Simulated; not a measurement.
The bromine ion Br11+, 24 electrons, occupied as [Ne] 3s2 3p5 3d7 (not the ground configuration).

Method: scalar-relativistic Kohn-Sham, PBEsol, spin-polarised, spherical densities, finite nucleus; open shells are filled with parallel spins first; Fermi nuclear charge, rms radius 4.1629 fm; computed with a radial shooting solver on a logarithmic mesh with Libxc functionals.

Energy parts (hartree):
| part | energy |
|---|---|
| total | -2551.13329 |
| kinetic | 2607.51925 |
| electron-nucleus | -5905.68654 |
| Hartree | 828.44146 |
| exchange-correlation | -81.40747 |

Orbitals (lengths in bohr, moments of r in powers of bohr):
| orbital | occ. | eigenvalue (hartree) | <r> |
|---|---|---|---|
| 1s up | 1 | -499.8250 | 0.04277 |
| 1s down | 1 | -499.7892 | 0.04277 |
| 2s up | 1 | -74.27902 | 0.1894 |
| 2s down | 1 | -74.10739 | 0.1892 |
| 2p up | 3 | -66.81139 | 0.1653 |
| 2p down | 3 | -66.66433 | 0.1650 |
| 3s up | 1 | -18.37421 | 0.5263 |
| 3s down | 1 | -18.07662 | 0.5284 |
| 3p up | 3 | -15.97628 | 0.5281 |
| 3p down | 2 | -15.67846 | 0.5309 |
| 3d up | 5 | -12.07070 | 0.5091 |
| 3d down | 2 | -11.76294 | 0.5136 |

The highest occupied level is 3d down at -320.09 eV. Spin moment in Bohr magnetons: 4.

Timing: the calculation behind this took 0.1 s of wall time on one thread (processor not recorded).
